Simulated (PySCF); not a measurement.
CH5BClP.
Bonds: C1–B2, B2–P3, B2–Cl4. Hydrogens: H5, H6, H7 on C1; H8, H9 on P3.

The calculation used EOM-IP-CCSD/aug-cc-pVDZ in PySCF, restricted Hartree–Fock reference, frozen core, non-relativistic, gas phase, PBE0-D3(BJ)/def2-SVP geometry.

Hartree–Fock orbital energies give these Koopmans values (eV): HOMO 9.99, HOMO-1 11.80, HOMO-2 13.04, HOMO-3 13.42, HOMO-4 13.72, HOMO-5 15.07, HOMO-6 15.42, HOMO-7 15.92.

What vertical ionisation energies does EOM-IP-CCSD give?

```csv
leading hole (HF orbital),Koopmans (eV),EOM-IP-CCSD (eV),change (eV),one-hole share
HOMO,9.99,9.59,-0.40,0.95
HOMO-1,11.80,10.96,-0.84,0.95
HOMO-2,13.04,12.19,-0.85,0.95
HOMO-3,13.42,12.55,-0.87,0.95
HOMO-4,13.72,12.74,-0.98,0.95
HOMO-5,15.07,14.04,-1.03,0.94
HOMO-6,15.42,14.49,-0.93,0.95
HOMO-7,15.92,14.86,-1.06,0.95
```

Does the order of the lines follow the orbital energies?

Yes, no two lines change places. The corrections run from -1.06 to -0.40 eV, with a mean of -0.87 eV over the 8 lines; no line lies above its Koopmans value. Koopmans values leave out both the relaxation of the orbitals and the change in correlation energy.

At what kinetic energies would He II light (40.81 eV) eject these electrons?

31.22 eV (HOMO), 29.85 eV (HOMO-1), 28.62 eV (HOMO-2), 28.26 eV (HOMO-3), 28.07 eV (HOMO-4), 26.77 eV (HOMO-5), 26.32 eV (HOMO-6), 25.95 eV (HOMO-7).

What total energy has the lowest final state, and which wavelength reaches it?

E(CCSD) + ionisation energy = -866.33313 + 0.35255 = -865.98058 Eh, at the geometry of the initial state. The threshold wavelength is 1239.84 eV nm/9.59 eV = 129.3 nm.

One root was sought for each valence orbital with −ε under 21 eV, eight at most, so deeper holes and satellites are missing; no vibrational structure.

Time: 94 s wall. Hardware: x86-64 server, one thread, on a shared host.

Conformer computed: `[CH3:1][B:2]([PH2:3])[Cl:4]`: H–P3–B2–C1 144°, H–P3–B2–C1 44°.

One conformer stands for the species.
